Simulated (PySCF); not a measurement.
# NMR parameters of Hf(C5H4I)Cl3

Hf(C5H4I)Cl3, C5H4Cl3HfI, point group C1.

Bonds: Hf1-C2 2.497 Å, Hf1-C4 2.503 Å, Hf1-C5 2.498 Å, Hf1-C6 2.499 Å, Hf1-C7 2.503 Å, Hf1-Cl12 2.353 Å, Hf1-Cl13 2.351 Å, Hf1-Cl14 2.352 Å, C2-I3 2.078 Å, C2-C4 1.418 Å, C2-C7 1.418 Å, C4-C5 1.415 Å, C5-C6 1.417 Å, C6-C7 1.415 Å. C4 carries H8; C5 carries H9; C6 carries H10; C7 carries H11.

GIAO calculations in PySCF on the PBE0-D3(BJ)/def2-SVP structure: isolated species, scalar relativity only through the core potential, equivalent atoms averaged; basis pcSseg-1 (def2-TZVP on Hf, def2-TZVP on I).

Q: Give the isotropic shieldings (ppm) with B3LYP, PBE0.

A: 
```csv
atoms,environment,B3LYP,PBE0
Cl12/Cl13/Cl14,chlorine bonded to Hf,538,563
C4/C7,"carbon bonded to 2 C, Hf, H",50.4,56.8
C5/C6,"carbon bonded to 2 C, Hf, H",57.6,63.4
C2,"carbon bonded to 2 C, Hf, I",60.9,68.2
H8/H11,"hydrogen on a carbon bonded to 2 C, Hf",24.72,24.48
H9/H10,"hydrogen on a carbon bonded to 2 C, Hf",24.86,24.62
HOMO–LUMO gap (eV),–,5.19,5.61
```

Q: And the chemical shifts, against references computed in the same way?

A: 
```csv
atoms,"nucleus, reference",B3LYP,PBE0
Cl12/Cl13/Cl14,"³⁵Cl, HCl",392,380
C4/C7,"¹³C, TMS",128.9,127.6
C5/C6,"¹³C, TMS",121.7,121.0
C2,"¹³C, TMS",118.3,116.2
H8/H11,"¹H, TMS",6.66,6.79
H9/H10,"¹H, TMS",6.52,6.64
```

Q: Which part of the shielding of Cl12/Cl13/Cl14 depends on the functional?

A: Diamagnetic: B3LYP 1149, PBE0 1149 ppm; paramagnetic: B3LYP -611, PBE0 -586 ppm. The diamagnetic part, set mainly by inner electrons, hardly moves; the paramagnetic part goes with low-lying magnetically allowed excitations and carries the spread.

Hf, I is described by an effective core potential, so it has no shielding of its own here; spin–orbit effects on the atoms bonded to it, which can be large, are absent, and the values of these neighbours are rough. The averaged Cl atoms aren't alike in the static structure (σ from 513 to 551 ppm); the average presumes fast exchange among these sites.

Of two timed runs behind this (inputs of 14 atoms), the shorter needed 59 s of wall time and the longer 76 s, on one thread of Intel Xeon 6975P-C. The hosts were shared with other jobs, which can slow a run.
